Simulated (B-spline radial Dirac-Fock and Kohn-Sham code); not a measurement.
Form factor and incoherent scattering function of Hs¹⁰⁴⁺

System: Hs¹⁰⁴⁺ in the configuration [He] 2s2 (predicted ground configuration).

Calculated with a B-spline atomic structure program, using Dirac-Fock densities. f₀ is the Fourier transform of the spherical electron density, S the Waller-Hartree incoherent function, and s = sin θ/λ.

| s (Å⁻¹) | f₀ | S |
| --- | --- | --- |
| 0 | 4.000 | 0.000 |
| 0.05 | 4.000 | 0.000 |
| 0.1 | 4.000 | 0.001 |
| 0.15 | 3.999 | 0.002 |
| 0.2 | 3.999 | 0.003 |
| 0.25 | 3.998 | 0.004 |
| 0.3 | 3.997 | 0.006 |
| 0.35 | 3.996 | 0.008 |
| 0.4 | 3.995 | 0.011 |
| 0.45 | 3.993 | 0.014 |
| 0.5 | 3.992 | 0.017 |
| 0.6 | 3.988 | 0.024 |
| 0.7 | 3.983 | 0.033 |
| 0.8 | 3.978 | 0.043 |
| 0.9 | 3.973 | 0.054 |
| 1 | 3.966 | 0.067 |
| 1.1 | 3.959 | 0.081 |
| 1.2 | 3.952 | 0.096 |
| 1.4 | 3.935 | 0.129 |
| 1.6 | 3.915 | 0.167 |
| 1.8 | 3.893 | 0.209 |
| 2 | 3.869 | 0.255 |
| 2.5 | 3.798 | 0.386 |
| 3 | 3.716 | 0.533 |
| 3.5 | 3.623 | 0.692 |
| 4 | 3.521 | 0.858 |
| 5 | 3.300 | 1.187 |
| 6 | 3.067 | 1.491 |

f₀ starts at the number of electrons, 4. The sum of ⟨r²⟩ over the electrons is 0.004604 bohr².
